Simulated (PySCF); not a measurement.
Two-component Hartree-Fock for Np⁷²⁺ (neptunium, charge +72)

Start: [Ar] 3d3; 3d3/2 filled at m_j = -1/2, +1/2, +3/2. Calculated with PySCF 2.14 in an uncontracted even-tempered set (15 s from 27 bohr⁻², ratio 2.8; 13 p from 35 bohr⁻², ratio 2.8; 8 d from 35 bohr⁻², ratio 2.8; 3 f from 110 bohr⁻², ratio 3): generalised Hartree-Fock with the X2C-1e Hamiltonian and a Gaussian nucleus; one run each with spin-orbit coupling (SO) switched off, then screened by Boettger's factors.

| spinor shell | electrons | ε, spin-free (eV) | ε, screened SO (eV) | weight of nominal j (screened SO) | rms radius, screened SO (bohr) |
| --- | --- | --- | --- | --- | --- |
| 1s1/2 | 2 | -125275.5 | -125182.4 | 1.000 | 0.0150 |
| 2s1/2 | 2 | -28280.3 | -28245.8 | 1.000 | 0.0605 |
| 2p1/2 | 2 | -24456.6 | -27482.2 | 1.000 | 0.0506 |
| 3s1/2 | 2 | -10853.9 | -10842.8 | 1.000 | 0.150 |
| 3p1/2 | 2 | -9746.6 | -10545.9 | 1.000 | 0.141 |
| 3p3/2 | 4 | -9746.6 | -9450.1 | 1.000 | 0.159 |
| 3d3/2 | 3 | -8970.7 | -9084.4 | 1.000 | 0.134 |

(1) Where does 2p3/2 lie, and what is the 2p spin-orbit splitting (screened SO)?

```json
{"quantity": "E (hartree)", "spin-free": "-22824.78013", "screened SO": "-22925.65371"}
{"quantity": "M_J", "spin-free": "3/2", "screened SO": "3/2"}
{"quantity": "⟨J²⟩", "spin-free": "6.750", "screened SO": "3.752"}
{"quantity": "⟨L²⟩", "spin-free": "12.000", "screened SO": "7.526"}
{"quantity": "⟨S²⟩", "spin-free": "3.750", "screened SO": "2.146"}
```

Each row is a mean over spinors that exchange with the open shell spreads.

Breit and QED terms are absent; they matter most for the inner s and p1/2 levels.

Densities and radii are taken from the X2C orbitals without a picture-change correction, which distorts them close to the nucleus.

Without spin-orbit coupling the j labels of p, d and f shells carry no meaning; the spin-free column gives the mean over the occupied spinors of each nl shell, and its ⟨J²⟩ belongs to a mixture of degenerate components.

## Answers

(1) At -23371.7 eV, 4110.5 eV above 2p1/2.

Time and hardware: of two timed runs behind this, the shorter took 5.7 s of wall time and the longer 14 s, on one thread of Arm Neoverse V1. The hosts were shared with other jobs. Work shared with other runs, such as the integrals, isn't counted.
